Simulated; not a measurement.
Pulling on the Sb1–Br4 bond in BrH2Sb (SMILES [Br][SbH2]) (multiplicity 1 held, fragments rigid). Energies count from the point at 2.546 Å.
Geometry at that point (charge 0, multiplicity 1):
```xyz
4

Sb    -0.59846    -0.60746     0.54115
H     -0.27152    -1.97207    -0.44923
H     -1.98548    -0.24329    -0.40408
Br     0.93653     0.94846    -0.76415
```

Restricted levels (R-, RO-) in cc, def2 and unpolarised 6-31G sets keep to the state of the molecule at rest.

Frozen-core correlation. Filled d and f shells under p-block atoms count as core.

The values were computed with an electronic-structure code (Gaussian basis) for Hartree–Fock, density functionals and correlated methods. Values without a source in brackets are computed. In def2 rows elements past Kr take small-core potentials, without spin–orbit coupling.

Question: One of these levels gives 12.78 kcal/mol for the energy at R = 8.146 Å. Which?
A. R-MP2/def2-SVP
B. R-SCS-MP2/def2-SVP
C. R-CCSD(T)/def2-SVP

Answer: C, R-CCSD(T)/def2-SVP. The others give 61.74 (R-MP2/def2-SVP), 48.37 (R-SCS-MP2/def2-SVP). The low R-CCSD(T) value is a failure of the method and not the bond's true energy: on a closed-shell reference the triples correction overshoots at this distance (−0.104 hartree, against −0.006 at 2.546 Å) and the curve turns over; the two MP2 values rest on the same reference and are not bond energies either.

Doubts at one or more of the structures used: a restricted determinant that unrestricted orbitals would lower (R-MP2/def2-SVP, R-SCS-MP2/def2-SVP, R-CCSD(T)/def2-SVP); other coupled-cluster roots lie near (R-CCSD(T)/def2-SVP); T1 above 0.05 (R-CCSD(T)/def2-SVP).

The program is a quantum-chemistry and plane-wave code.
